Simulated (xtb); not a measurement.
The xtb input:
```
$ xtb mol.xyz --gfn 1 --chrg 1 --alpb benzene --json

# file mol.xyz
4

O      1.65943916    -0.41995957     0.20770173
C      0.57320951    -0.15369142     0.08329200
S     -0.95546310     0.29395335    -0.18938823
H     -1.42736083    -0.42142851     0.86884578
```

Predict the partial charges in atom order from GFN1-xTB with ALPB(benzene) (xtb).

O1 -0.13, C2 0.66, S3 0.11, H4 0.36

Give the total energy at the level GFN1-xTB with ALPB(benzene).

-10.5625 Eh

What is the computed HOMO-LUMO gap (GFN1-xTB with ALPB(benzene))?

4.47 eV
